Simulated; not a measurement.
The numbers below are computed, except where a source is named.
Correlation energies from several functionals, in hartree. Species: Lu2+ [Xe] 4f14 6s1; B2+ [He] 2s1; Tl+ [Hg]. Level of theory: non-relativistic Kohn-Sham, exchange-only B88, spin-polarised, spherical densities, point nucleus (a radial shooting solver on a logarithmic mesh with Libxc functionals). Every spin shell is full or empty, so the densities are truly spherical. Functionals are evaluated on that one density, not self-consistently.

functional     Lu2+        B2+      Tl+
PW92        -7.1377   -0.18947  -8.3924
PZ          -7.1413   -0.18865  -8.3996
Wigner      -3.7148   -0.11099  -4.3369
Chachiyo    -7.0573   -0.18593  -8.3011
PBE         -4.1383  -0.055328  -4.9416
PBEsol      -4.6454  -0.071064  -5.5300
LYP         -3.7333  -0.067107  -4.3716
PW91        -4.4499  -0.065100  -5.3008
OP (B88)    -3.6525  -0.072810  -4.2856
r2SCAN      -4.2174  -0.052962  -4.9938
B95         -5.1466  -0.068163  -6.1347

Run times: 3 timed runs behind this needed 0.12 to 0.42 s of wall time each, on one thread (processor not recorded).
